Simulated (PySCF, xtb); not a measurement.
Ge(H)2(Cl)(Et) (C₂H₇ClGe), SMILES [Cl][GeH2][CH2]C.

GFN2-xTB run with xtb at its own geometry gives an orbital gap of 7.44 eV and a dipole moment of 2.09 D.

The structure is a stationary point at PBE0-D3(BJ)/def2-SVP. The values are those of a single conformer.

Task: What does PBE/def2-TZVP run with PySCF give? (The exact figures need the calculation; the answer reports its results.)

Result: gap 6.13 eV (levels -6.98 and -0.84 eV), dipole 2.42 D.
